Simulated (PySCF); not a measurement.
Isomers of C6H6O2. Computed with PBE0-D3(BJ)/def2-SVP geometry optimisation, gas phase in PySCF 2.14.0. One conformer each; no zero-point energy, no entropy. No frequencies were run at this level. Point groups hold within 0.08 Å.

Question: Order them by energy at this level, lowest first, and give relative energies in kJ/mol.
A. `[CH3:1][C:2](=[O:3])[c:4]1[cH:5][cH:6][cH:7][o:8]1` with C1–C2–C4–C5 180° (2-acetylfuran)
B. `[OH:1][c:2]1[cH:3][cH:4][c:5]([OH:6])[cH:7][cH:8]1` with H–O1–C2–C3 0°, C4–C5–O6–H 180°
C. `[CH:1]#[C:2][CH2:3][C:4](=[CH2:5])[O:6][CH:7]=[O:8]` with C2–C3–C4–C5 117°, C3–C4–O6–C7 174°, C4–O6–C7–O8 2°
D. `[OH:1][c:2]1[cH:3][cH:4][cH:5][cH:6][c:7]1[OH:8]` with H–O1–C2–C3 180°, C6–C7–O8–H 0° (pyrocatechol)
E. `Cc1cccc(=O)o1`
F. `[CH3:1][C:2](=[O:3])[c:4]1[cH:5][cH:6][o:7][cH:8]1` with C1–C2–C4–C5 1°
G. `[CH:1]#[C:2]/[CH:3]=[CH:4]\[O:5][CH2:6][CH:7]=[O:8]` with C3–C4–O5–C6 180°, C4–O5–C6–C7 -178°, O5–C6–C7–O8 179°
H. `[OH:1][c:2]1[cH:3][cH:4][cH:5][c:6]([OH:7])[cH:8]1` with H–O1–C2–C3 0°, C5–C6–O7–H 0° (resorcinol)

Answer: D (0.0), H (1.4), B (11.1), E (16.3), A (62.5), F (71.8), C (292.0), G (365.9).

As drawn, the lowest has an aromatic ring and an O–H bond, which the highest lacks; the highest has a C=O bond, a C≡C bond and a C=C bond outside aromatic rings, which the lowest lacks. Neighbours about 10 kJ/mol apart or less (Oc1ccccc1O and Oc1cccc(O)c1; Oc1cccc(O)c1 and Oc1ccc(O)cc1; Oc1ccc(O)cc1 and Cc1cccc(=O)o1; CC(=O)c1ccco1 and CC(=O)c1ccoc1) can change places with a better method, another conformer or zero-point energy.

```json
{"SMILES": "Oc1ccccc1O", "E (Eh)": "-381.99877", "E rel (kJ/mol)": "0.0", "dipole (D)": "2.54", "point group": "Cs", "A, B, C (MHz)": "3429, 2250, 1359"}
{"SMILES": "Oc1cccc(O)c1", "E (Eh)": "-381.99823", "E rel (kJ/mol)": "1.4", "dipole (D)": "2.13", "point group": "C2v", "A, B, C (MHz)": "3785, 1838, 1237"}
{"SMILES": "Oc1ccc(O)cc1", "E (Eh)": "-381.99456", "E rel (kJ/mol)": "11.1", "dipole (D)": "0.00", "point group": "C2h", "A, B, C (MHz)": "5640, 1486, 1176"}
{"SMILES": "Cc1cccc(=O)o1", "E (Eh)": "-381.99256", "E rel (kJ/mol)": "16.3", "dipole (D)": "4.61", "point group": "–", "A, B, C (MHz)": "3613, 2037, 1313"}
{"SMILES": "CC(=O)c1ccco1", "E (Eh)": "-381.97495", "E rel (kJ/mol)": "62.5", "dipole (D)": "3.15", "point group": "Cs", "A, B, C (MHz)": "4876, 1641, 1237"}
{"SMILES": "CC(=O)c1ccoc1", "E (Eh)": "-381.97141", "E rel (kJ/mol)": "71.8", "dipole (D)": "3.02", "point group": "Cs", "A, B, C (MHz)": "4947, 1544, 1186"}
{"SMILES": "C#CCC(=C)OC=O", "E (Eh)": "-381.88757", "E rel (kJ/mol)": "292.0", "dipole (D)": "1.63", "point group": "C1", "A, B, C (MHz)": "4072, 1272, 1075"}
{"SMILES": "C#C/C=C\\OCC=O", "E (Eh)": "-381.85939", "E rel (kJ/mol)": "365.9", "dipole (D)": "1.89", "point group": "near Cs", "A, B, C (MHz)": "5436, 858.5, 744.9"}
```

Timing: 8 timed runs behind this (PBE0-D3(BJ)/def2-SVP geometry optimisation; inputs of 14 atoms) took 40 s to 2.1 min of wall time each (median 49 s), on one thread of Arm Neoverse V1 or Intel Xeon 6975P-C (where recorded). Some hosts were shared with other jobs.
